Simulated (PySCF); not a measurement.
PySCF input for C3H5ClOSi, SMILES Cl[Si@@H]1C=COC1, PBE/def2-TZVP. Coordinates come from a r2SCAN-D4/def2-SVP optimisation. The structure was generated by enumeration; whether it is a known compound was not checked. One conformer was computed; it need not be the lowest.

```python
import numpy as np
from pyscf import gto, scf, dft, lo
from pyscf.data import radii
from pyscf.prop.polarizability import rks as pol

mol = gto.M(
    atom='''
    Cl   -1.94509992   -0.73994179    0.66098401
    Si   -0.36625135   -0.28016005   -0.62497755
    C     1.26599117   -0.95365141   -0.13754176
    C     2.03358046    0.09688178    0.24618362
    O     1.60662452    1.36962594    0.18887605
    C     0.27813075    1.50047694   -0.37227759
    H    -0.88674890   -0.55607586   -1.99031906
    H     1.64765036   -1.97250425   -0.05981288
    H     3.05615977    0.03911866    0.63826951
    H    -0.31712041    2.11800987    0.31822605
    H     0.37506634    2.05345159   -1.32260004
    ''',
    basis='def2-TZVP',
    charge=0,
    spin=0,
    max_memory=1600,
    verbose=4,
)
mf = dft.RKS(mol, xc='pbe').density_fit(auxbasis='def2-universal-jkfit')
mf.grids.level = 3
mf.conv_tol = 1e-10
mf.max_cycle = 100
mf.kernel()
mf.analyze()

# [left out here: the lines that compute and print the populations, bond orders, multipoles, ESP charges and polarizability]
```

Output:

```
[...]
MO #185 energy= 3.33358558406373   occ= 0
MO #186 energy= 3.36628817863835   occ= 0
MO #187 energy= 3.40520693353725   occ= 0
MO #188 energy= 3.4338254917276    occ= 0
MO #189 energy= 3.51579343791188   occ= 0
MO #190 energy= 3.52502785384531   occ= 0
MO #191 energy= 3.52783046356447   occ= 0
MO #192 energy= 3.63562631474168   occ= 0
MO #193 energy= 3.66866304444984   occ= 0
MO #194 energy= 3.81060067163533   occ= 0
MO #195 energy= 3.96546265980903   occ= 0
MO #196 energy= 4.06490647966098   occ= 0
MO #197 energy= 4.14520555420125   occ= 0
MO #198 energy= 4.20568275709886   occ= 0
MO #199 energy= 4.21170706077291   occ= 0
MO #200 energy= 4.41809524068122   occ= 0
MO #201 energy= 4.46864914736576   occ= 0
MO #202 energy= 4.50496003101357   occ= 0
MO #203 energy= 4.56468551197269   occ= 0
MO #204 energy= 4.63201943598197   occ= 0
MO #205 energy= 5.20669179762054   occ= 0
MO #206 energy= 5.28287022879586   occ= 0
MO #207 energy= 5.59784529135643   occ= 0
MO #208 energy= 5.70314048504458   occ= 0
MO #209 energy= 5.71833689444659   occ= 0
MO #210 energy= 6.05345122784117   occ= 0
MO #211 energy= 6.0970009778234    occ= 0
MO #212 energy= 6.15672373596589   occ= 0
MO #213 energy= 6.31284277631855   occ= 0
MO #214 energy= 6.48363459587042   occ= 0
MO #215 energy= 6.48916400546729   occ= 0
MO #216 energy= 6.61462352759562   occ= 0
MO #217 energy= 6.69487426974116   occ= 0
MO #218 energy= 6.9615132829409    occ= 0
MO #219 energy= 7.09236444514648   occ= 0
MO #220 energy= 10.5619262128573   occ= 0
MO #221 energy= 10.5897664252622   occ= 0
MO #222 energy= 10.7899348885643   occ= 0
MO #223 energy= 11.4717711212706   occ= 0
MO #224 energy= 21.8826223695693   occ= 0
MO #225 energy= 21.9978941938323   occ= 0
MO #226 energy= 22.4439448957519   occ= 0
MO #227 energy= 24.803150897093    occ= 0
MO #228 energy= 43.585111922224    occ= 0
 ** Mulliken pop on meta-lowdin orthogonal AOs  **
 ** Mulliken pop  **
pop of  0 Cl 1s           1.99999
pop of  0 Cl 2s           1.99963
pop of  0 Cl 3s           1.87011
pop of  0 Cl 4s           0.00154
pop of  0 Cl 5s           0.00022
pop of  0 Cl 2px          1.99988
pop of  0 Cl 2py          1.99989
pop of  0 Cl 2pz          1.99988
pop of  0 Cl 3px          1.71497
pop of  0 Cl 3py          1.90331
pop of  0 Cl 3pz          1.78764
pop of  0 Cl 4px          0.00179
pop of  0 Cl 4py          0.00141
pop of  0 Cl 4pz          0.00187
pop of  0 Cl 5px          0.00039
pop of  0 Cl 5py          0.00016
pop of  0 Cl 5pz          0.00030
pop of  0 Cl 6px          0.00011
pop of  0 Cl 6py          0.00011
pop of  0 Cl 6pz          0.00013
pop of  0 Cl 3dxy         0.00259
pop of  0 Cl 3dyz         0.00184
pop of  0 Cl 3dz^2        0.00217
pop of  0 Cl 3dxz         0.00739
pop of  0 Cl 3dx2-y2      0.00330
pop of  0 Cl 4dxy         0.00021
pop of  0 Cl 4dyz         0.00020
pop of  0 Cl 4dz^2        0.00019
pop of  0 Cl 4dxz         0.00043
pop of  0 Cl 4dx2-y2      0.00020
pop of  0 Cl 4f-3         0.00014
pop of  0 Cl 4f-2         0.00027
pop of  0 Cl 4f-1         0.00005
pop of  0 Cl 4f+0         0.00017
pop of  0 Cl 4f+1         0.00034
pop of  0 Cl 4f+2         0.00040
pop of  0 Cl 4f+3         0.00013
pop of  1 Si 1s           1.99998
pop of  1 Si 2s           1.99957
pop of  1 Si 3s           1.03465
pop of  1 Si 4s           0.00552
pop of  1 Si 5s           0.00032
pop of  1 Si 2px          1.99978
pop of  1 Si 2py          1.99979
pop of  1 Si 2pz          1.99978
pop of  1 Si 3px          0.67340
pop of  1 Si 3py          0.70545
pop of  1 Si 3pz          0.76651
pop of  1 Si 4px          0.01107
pop of  1 Si 4py          0.00744
pop of  1 Si 4pz          0.01000
pop of  1 Si 5px          0.00096
pop of  1 Si 5py          0.00089
pop of  1 Si 5pz          0.00049
pop of  1 Si 6px          0.00012
pop of  1 Si 6py          0.00012
pop of  1 Si 6pz          0.00007
pop of  1 Si 3dxy         0.00628
pop of  1 Si 3dyz         0.00426
pop of  1 Si 3dz^2        0.01018
pop of  1 Si 3dxz         0.00992
pop of  1 Si 3dx2-y2      0.00697
pop of  1 Si 4dxy         0.00203
pop of  1 Si 4dyz         0.00097
pop of  1 Si 4dz^2        0.00216
pop of  1 Si 4dxz         0.00297
pop of  1 Si 4dx2-y2      0.00231
pop of  1 Si 4f-3         0.00076
pop of  1 Si 4f-2         0.00032
pop of  1 Si 4f-1         0.00023
pop of  1 Si 4f+0         0.00077
pop of  1 Si 4f+1         0.00105
pop of  1 Si 4f+2         0.00052
pop of  1 Si 4f+3         0.00066
pop of  2 C 1s            1.99985
pop of  2 C 2s            1.06012
pop of  2 C 3s            0.00275
pop of  2 C 4s            0.00161
pop of  2 C 5s            0.00016
pop of  2 C 2px           1.14177
pop of  2 C 2py           1.09999
pop of  2 C 2pz           1.14782
pop of  2 C 3px           0.00372
pop of  2 C 3py           0.00283
pop of  2 C 3pz           0.00614
pop of  2 C 4px           0.00094
pop of  2 C 4py           0.00096
pop of  2 C 4pz           0.00040
pop of  2 C 3dxy          0.00138
pop of  2 C 3dyz          0.00101
pop of  2 C 3dz^2         0.00187
pop of  2 C 3dxz          0.00098
pop of  2 C 3dx2-y2       0.00091
pop of  2 C 4dxy          0.00031
pop of  2 C 4dyz          0.00007
pop of  2 C 4dz^2         0.00028
pop of  2 C 4dxz          0.00035
pop of  2 C 4dx2-y2       0.00046
pop of  2 C 4f-3          0.00036
pop of  2 C 4f-2          0.00030
pop of  2 C 4f-1          0.00050
pop of  2 C 4f+0          0.00043
pop of  2 C 4f+1          0.00042
pop of  2 C 4f+2          0.00022
pop of  2 C 4f+3          0.00058
pop of  3 C 1s            1.99986
pop of  3 C 2s            0.97354
pop of  3 C 3s            0.00474
pop of  3 C 4s            0.00074
pop of  3 C 5s            0.00013
pop of  3 C 2px           1.06208
pop of  3 C 2py           0.84162
pop of  3 C 2pz           0.96820
pop of  3 C 3px           0.00347
pop of  3 C 3py           0.01099
pop of  3 C 3pz           0.00157
pop of  3 C 4px           0.00076
pop of  3 C 4py           0.00065
pop of  3 C 4pz           0.00040
pop of  3 C 3dxy          0.00274
pop of  3 C 3dyz          0.00363
pop of  3 C 3dz^2         0.00158
pop of  3 C 3dxz          0.00149
pop of  3 C 3dx2-y2       0.00152
pop of  3 C 4dxy          0.00012
pop of  3 C 4dyz          0.00007
pop of  3 C 4dz^2         0.00014
pop of  3 C 4dxz          0.00015
pop of  3 C 4dx2-y2       0.00072
pop of  3 C 4f-3          0.00018
pop of  3 C 4f-2          0.00017
pop of  3 C 4f-1          0.00040
pop of  3 C 4f+0          0.00059
pop of  3 C 4f+1          0.00037
pop of  3 C 4f+2          0.00038
pop of  3 C 4f+3          0.00069
pop of  4 O 1s            1.99993
pop of  4 O 2s            1.61296
pop of  4 O 3s            0.00459
pop of  4 O 4s            0.00038
pop of  4 O 5s            0.00003
pop of  4 O 2px           1.42236
pop of  4 O 2py           1.49825
pop of  4 O 2pz           1.71512
pop of  4 O 3px           0.00510
pop of  4 O 3py           0.00391
pop of  4 O 3pz           0.00363
pop of  4 O 4px           0.00013
pop of  4 O 4py           0.00009
pop of  4 O 4pz           0.00027
pop of  4 O 3dxy          0.00158
pop of  4 O 3dyz          0.00184
pop of  4 O 3dz^2         0.00198
pop of  4 O 3dxz          0.00133
pop of  4 O 3dx2-y2       0.00321
pop of  4 O 4dxy          0.00006
pop of  4 O 4dyz          0.00007
pop of  4 O 4dz^2         0.00020
pop of  4 O 4dxz          0.00012
pop of  4 O 4dx2-y2       0.00016
pop of  4 O 4f-3          0.00010
pop of  4 O 4f-2          0.00008
pop of  4 O 4f-1          0.00015
pop of  4 O 4f+0          0.00013
pop of  4 O 4f+1          0.00010
pop of  4 O 4f+2          0.00008
pop of  4 O 4f+3          0.00023
pop of  5 C 1s            1.99986
pop of  5 C 2s            1.07595
pop of  5 C 3s            0.00280
pop of  5 C 4s            0.00206
pop of  5 C 5s            0.00021
pop of  5 C 2px           0.84327
pop of  5 C 2py           1.22027
pop of  5 C 2pz           1.09338
pop of  5 C 3px           0.00435
pop of  5 C 3py           0.00262
pop of  5 C 3pz           0.00315
pop of  5 C 4px           0.00080
pop of  5 C 4py           0.00069
pop of  5 C 4pz           0.00053
pop of  5 C 3dxy          0.00186
pop of  5 C 3dyz          0.00100
pop of  5 C 3dz^2         0.00211
pop of  5 C 3dxz          0.00202
pop of  5 C 3dx2-y2       0.00201
pop of  5 C 4dxy          0.00042
pop of  5 C 4dyz          0.00057
pop of  5 C 4dz^2         0.00018
pop of  5 C 4dxz          0.00015
pop of  5 C 4dx2-y2       0.00030
pop of  5 C 4f-3          0.00010
pop of  5 C 4f-2          0.00039
pop of  5 C 4f-1          0.00067
pop of  5 C 4f+0          0.00021
pop of  5 C 4f+1          0.00004
pop of  5 C 4f+2          0.00030
pop of  5 C 4f+3          0.00035
pop of  6 H 1s            1.07737
pop of  6 H 2s            0.00396
pop of  6 H 3s            0.00113
pop of  6 H 2px           0.00071
pop of  6 H 2py           0.00025
pop of  6 H 2pz           0.00300
pop of  7 H 1s            0.84787
pop of  7 H 2s            0.00445
pop of  7 H 3s            0.00272
pop of  7 H 2px           0.00014
pop of  7 H 2py           0.00058
pop of  7 H 2pz           0.00025
pop of  8 H 1s            0.85382
pop of  8 H 2s            0.00624
pop of  8 H 3s            0.00321
pop of  8 H 2px           0.00074
pop of  8 H 2py           0.00024
pop of  8 H 2pz           0.00021
pop of  9 H 1s            0.84795
pop of  9 H 2s            0.00468
pop of  9 H 3s            0.00287
pop of  9 H 2px           0.00030
pop of  9 H 2py           0.00029
pop of  9 H 2pz           0.00034
pop of  10 H 1s           0.85304
pop of  10 H 2s           0.00429
pop of  10 H 3s           0.00275
pop of  10 H 2px          0.00019
pop of  10 H 2py          0.00030
pop of  10 H 2pz          0.00050
 [note: PySCF takes these on meta-Lowdin orbitals]
 ** Mulliken atomic charges  **
charge of    0Cl =     -0.30335
charge of    1Si =      0.73171
charge of    2C =     -0.47949
charge of    3C =      0.11631
charge of    4O =     -0.27817
charge of    5C =     -0.26262
charge of    6H =     -0.08642
charge of    7H =      0.14399
charge of    8H =      0.13554
charge of    9H =      0.14357
charge of   10H =      0.13893
Dipole moment(X, Y, Z, Debye):  1.23695,  0.55707, -0.77740
Mulliken charges [-0.2428  0.3369 -0.2778  0.0298 -0.1718 -0.1566 -0.0188  0.1241  0.1231
  0.1312  0.1226] spin [0. 0. 0. 0. 0. 0. 0. 0. 0. 0. 0.]
lowdin charges [ 0.2003 -0.0163 -0.3172 -0.2763  0.2622 -0.3797 -0.0238  0.1415  0.1386
  0.1348  0.136 ] spin [0. 0. 0. 0. 0. 0. 0. 0. 0. 0. 0.]
meta_lowdin charges [-0.3034  0.7317 -0.4795  0.1163 -0.2782 -0.2626 -0.0864  0.144   0.1355
  0.1436  0.1389] spin [0. 0. 0. 0. 0. 0. 0. 0. 0. 0. 0.]
IAO charges [-0.3222  0.8813 -0.5658  0.0882 -0.2844 -0.3652 -0.1149  0.1737  0.1665
  0.174   0.1685] spin [0. 0. 0. 0. 0. 0. 0. 0. 0. 0. 0.]
bond order Cl1-Si2: Mayer 1.159, Wiberg (Lowdin) 1.778
bond order Si2-C3: Mayer 1.065, Wiberg (Lowdin) 1.183
bond order Si2-C4: Mayer 0.113, Wiberg (Lowdin) 0.336
bond order C3-C4: Mayer 1.713, Wiberg (Lowdin) 1.951
bond order Si2-O5: Mayer 0.035, Wiberg (Lowdin) 0.139
bond order C3-O5: Mayer 0.080, Wiberg (Lowdin) 0.227
bond order C4-O5: Mayer 1.188, Wiberg (Lowdin) 1.695
bond order Si2-C6: Mayer 0.976, Wiberg (Lowdin) 1.070
bond order C3-C6: Mayer -0.012, Wiberg (Lowdin) 0.143
bond order C4-C6: Mayer 0.025, Wiberg (Lowdin) 0.218
bond order O5-C6: Mayer 0.931, Wiberg (Lowdin) 1.349
bond order Si2-H7: Mayer 0.918, Wiberg (Lowdin) 0.900
bond order C3-H8: Mayer 0.929, Wiberg (Lowdin) 0.848
bond order C4-H8: Mayer 0.016, Wiberg (Lowdin) 0.119
bond order C4-H9: Mayer 0.947, Wiberg (Lowdin) 0.853
bond order C6-H10: Mayer 0.938, Wiberg (Lowdin) 0.886
bond order C6-H11: Mayer 0.930, Wiberg (Lowdin) 0.879
dipole / D [ 1.2369  0.5571 -0.7774] traceless quadrupole (Buckingham) / D A [[-0.7554 -5.2404  2.3694]
 [-5.2404  1.7841 -1.2097]
 [ 2.3694 -1.2097 -1.0287]]
ESP charges [-0.1858  0.3884 -0.4462  0.1226 -0.2032 -0.1713 -0.0659  0.1857  0.1202
  0.1287  0.1268]
Isotropic polarizability 74.2942452027
Polarizability anisotropy 21.5996617401
```

The calculation finished and met its thresholds. The polarizabilities are in bohr³. The printed anisotropy is formed from the diagonal elements of the tensor only; the off-diagonal elements are not zero in this frame (xy = 6.11 bohr³), so the true, rotation-invariant anisotropy is larger.
